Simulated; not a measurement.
Rn25+, 61 electrons, occupied as [Kr] 4d10 4f14 5s1.

Calculated with a radial shooting solver on a logarithmic mesh with Libxc functionals: scalar-relativistic Kohn-Sham, BLYP, spin-polarised, spherical densities, finite nucleus; open shells are filled with parallel spins first (spin-orbit coupling, left out, can overturn this in heavy ions); Fermi nuclear charge, rms radius 5.6915 fm.

Energy parts (hartree):
part                       energy
total                 -23288.0607
kinetic                26716.3275
electron-nucleus      -56922.0090
Hartree                 7313.8056
exchange-correlation    -396.1849

Orbitals (lengths in bohr, moments of r in powers of bohr; <r^-3> diverges for s and p1/2; r(max) is where P^2 peaks):
| orbital | occ. | eigenvalue (hartree) | <r> | <r^-3> | <1/r> | r(max) |
|---|---|---|---|---|---|---|
| 1s up | 1 | -3646.820 | 0.01504 | - | 109.2 | 0.009127 |
| 1s down | 1 | -3646.807 | 0.01504 | - | 109.2 | 0.009127 |
| 2s up | 1 | -683.9909 | 0.06324 | - | 25.71 | 0.05342 |
| 2s down | 1 | -683.9831 | 0.06324 | - | 25.71 | 0.05342 |
| 2p up | 3 | -584.0109 | 0.05797 | 35880 | 22.19 | 0.04489 |
| 2p down | 3 | -584.0033 | 0.05797 | 35880 | 22.19 | 0.04489 |
| 3s up | 1 | -185.4764 | 0.1630 | - | 9.529 | 0.1506 |
| 3s down | 1 | -185.4685 | 0.1630 | - | 9.528 | 0.1507 |
| 3p up | 3 | -157.1720 | 0.1657 | 8500 | 8.519 | 0.1517 |
| 3p down | 3 | -157.1641 | 0.1657 | 8500 | 8.519 | 0.1517 |
| 3d up | 5 | -130.0568 | 0.1503 | 1000 | 7.964 | 0.1237 |
| 3d down | 5 | -130.0490 | 0.1503 | 1000 | 7.964 | 0.1237 |
| 4s up | 1 | -61.59797 | 0.3543 | - | 4.155 | 0.3363 |
| 4s down | 1 | -61.58241 | 0.3542 | - | 4.155 | 0.3363 |
| 4p up | 3 | -52.24384 | 0.3777 | 2191 | 3.720 | 0.3559 |
| 4p down | 3 | -52.22534 | 0.3775 | 2192 | 3.721 | 0.3559 |
| 4d up | 5 | -41.97201 | 0.3914 | 233.9 | 3.375 | 0.3592 |
| 4d down | 5 | -41.94917 | 0.3910 | 234.3 | 3.377 | 0.3591 |
| 4f up | 7 | -30.78479 | 0.3890 | 51.54 | 3.049 | 0.3151 |
| 4f down | 7 | -30.75901 | 0.3884 | 51.67 | 3.053 | 0.3150 |
| 5s up | 1 | -28.28546 | 0.6974 | - | 2.014 | 0.6829 |
| 5s down | 0 | -28.18275 | 0.6978 | - | 2.014 | 0.6823 |

The highest occupied level is 5s up at -769.69 eV. For comparison, the ionisation energy in NIST's Atomic Spectra Database is 800 eV (theoretical). In exact Kohn-Sham theory the highest level is minus the ionisation energy, but local and semilocal functionals leave it too shallow, through self-interaction and a potential that decays too fast; potentials with the right tail come closer. The spin density at the nucleus is 4592 e/bohr^3 (1s 13, 2s 4, 3s 2, 4s -3, 5s 4576). The density falls to 0.001 e/bohr^3 at r = 1.41 bohr. The electron density at the nucleus is 4.093e+06 e/bohr^3 (large components only).

Cost: the run behind this took 0.22 s on one thread (processor not recorded).
